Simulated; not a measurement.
Reactions of C$_{2}$H$_{6}$GeO$_{2}$ (`CC(=O)[O][GeH3]`).

Isolated molecules relaxed with PBE0-D4/def2-TZVP; ΔE leaves out vibrations. CCSD(T)/CBS adds triple-zeta CCSD(T) − MP2 to the extrapolated MP2 energy (def2 sets, frozen cores). This one scheme is used for every species. For Ge outer-core shells are correlated without core-valence functions, which leaves a few kJ/mol of doubt a bond. Scalar relativity is left out up to krypton. Each species was taken in one conformer, which may not be the lowest.

**Question.** Order these by ΔE at CCSD(T)/CBS, lowest first. (Best estimate.)
A. `CC(=O)[O][GeH3]` + `C[SiH3]` → `C[SiH2][GeH3]` + `CC(=O)O`
B. `CC(=O)[O][GeH3]` + `B[SiH2]O` → `O[SiH2][BH][GeH3]` + `CC(=O)O`
C. `CC(=O)[O][GeH3]` + `C=CCCl` → `[Cl][GeH3]` + `C=CCOC(C)=O`
D. `CC(=O)[O][GeH3]` + `N[Si](O)(F)Cl` → `CO[Si](N)(F)Cl` + `O=C[O][GeH3]`

**Answer.** C (-0.20 eV), A (+0.17 eV), B (+0.28 eV), D (+0.88 eV).

Largest T1 diagnostic: 0.015, for `O=C[O][GeH3]`.

Wall times of runs on species here: PBE0-D4/def2-TZVP vibrational analysis (11 runs), 14 s to 3.2 min each. They ran on 2 to 4 threads of various AMD EPYC, Arm Neoverse and Intel Xeon processors (where recorded). Some shared hosts; development build.
